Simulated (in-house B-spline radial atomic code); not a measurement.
Ionising Bh III (Bh2+) with different functionals

Computed with an all-electron radial atomic-structure program (B-spline basis): four-component Dirac-Coulomb Hamiltonian, Fermi nucleus of rms radius 5.97332 fm, spin-restricted, spherical fractional occupations for the functionals, and exact exchange of hybrids averaged over the configuration. The ionisation energy is the difference of two self-consistent energies, [Rn] 5f14 6d4 7s1 → [Rn] 5f14 6d4, without Breit or QED terms; ε is the level of the shell that loses the electron (mean over j).

| method | rung | ΔSCF (eV) | -ε(7s) (eV) |
| --- | --- | --- | --- |
| B97-1 | global hybrid | 26.66 | 23.48 |
| B3LYP | global hybrid | ? | ? |
| wB97X | range-separated hybrid | ? | ? |
| LC-wPBE | range-separated hybrid | 26.49 | 26.12 |

Task: What does B3LYP give?

Result: ΔSCF 26.92 eV, and -ε(7s) = 23.65 eV.

Task: What does wB97X give?

Result: ΔSCF 26.63 eV, and -ε(7s) = 25.97 eV.

Task: Among the functionals, which spreads more, the ΔSCF values or the orbital energies?

Result: The orbital energies: ΔSCF values span about 0.43 eV and the orbital energies 2.64 eV; here energy differences depend much less on the functional than eigenvalues do.

Task: How do they compare with the NIST value?

Result: NIST lists 26.7 eV ± 0.5 (semi-empirical, ground level to ground level). Errors run from -0.21 to +0.22 eV; all lie within about twice that uncertainty, so the table can't rank the methods.

Cost: 4 timed runs behind this took 2.6 to 13 s of wall time each, on one thread (processor not recorded).
